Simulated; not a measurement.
Task: Method: scalar-relativistic Kohn-Sham, PBE, spin-unpolarised, spherical densities, point nucleus; computed with a radial shooting solver on a logarithmic mesh with Libxc functionals. Each species is in its NIST ground configuration. Rank Re3+, Tc3+, Mn3+, Bh3+ by mean radius of the outermost orbital (bohr), largest first.

Result: Bh3+ 1.90, Re3+ 1.68, Tc3+ 1.52, Mn3+ 1.04.

Time and hardware: 8 timed runs behind this needed 0.07 to 0.23 s of wall time each (median 0.14 s), on one thread (processor not recorded).
